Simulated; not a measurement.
C$_{5}$H$_{5}$Ga (SMILES [Ga+].c1cc[cH-]c1), singlet, at a GFN2-xTB geometry (such geometries of metal compounds can be far from the true shape); B3LYP/STO-3G.

Input for the program:
Input:
```yaml
crystal:
  periodic: [false, false, false]
  atoms:
    - {symbol: Ga, position_ang: [0.82046811, 0.07834816, -0.84393474]}
    - {symbol: C, position_ang: [-0.22664510, -1.09131291, 1.11797043]}
    - {symbol: C, position_ang: [-1.23694331, -0.96981387, 0.14704436]}
    - {symbol: C, position_ang: [-1.52780411, 0.39740014, -0.00880099]}
    - {symbol: C, position_ang: [-0.69726776, 1.12088583, 0.86580735]}
    - {symbol: C, position_ang: [0.10689274, 0.20081057, 1.56219039]}
    - {symbol: H, position_ang: [0.14049946, -2.01641121, 1.53457804]}
    - {symbol: H, position_ang: [-1.77666302, -1.78585216, -0.30787105]}
    - {symbol: H, position_ang: [-2.32860640, 0.80860100, -0.60360638]}
    - {symbol: H, position_ang: [-0.75256370, 2.18150219, 1.05606823]}
    - {symbol: H, position_ang: [0.77342765, 0.43554862, 2.37753887]}
basis:
  gaussian:
    orbitals: STO-3G
hamiltonian:
  xc: b3lyp
```

The log (banner, timings and long lists left out):

```
Functional definition: B3LYP
602 factors; integrals over basis functions are off by at most 4.9e-5 eV
mean field evaluation 1: about -55839.6347 eV, gradient 1.0e2 eV
mean field evaluation 2: about -56755.2598 eV, gradient 1.3e2 eV
mean field evaluation 4: about -56938.2327 eV, gradient 6.7e1 eV
mean field evaluation 8: about -56939.8511 eV, gradient 6.6e1 eV
mean field evaluation 16: about -56961.3575 eV, gradient 5.9e-1 eV
mean field evaluation 32: about -56961.3722 eV, gradient 2.9e-5 eV
mean field evaluation 64: about -56960.3003 eV, gradient 1.1e1 eV
mean field -56961.37219980 eV, -2093.2918185379 hartree, gradient 4.4e-6 eV, S^2 0.000000; 7 other end points of the search recorded, 0 dependent functions left out
reference -56961.37241114 eV, -2093.2918263046 hartree; 33, 33 occupied and 15, 15 virtual orbitals, 602 factors
Total energy: -56961.37241114 eV, -2093.2918263046 hartree
```
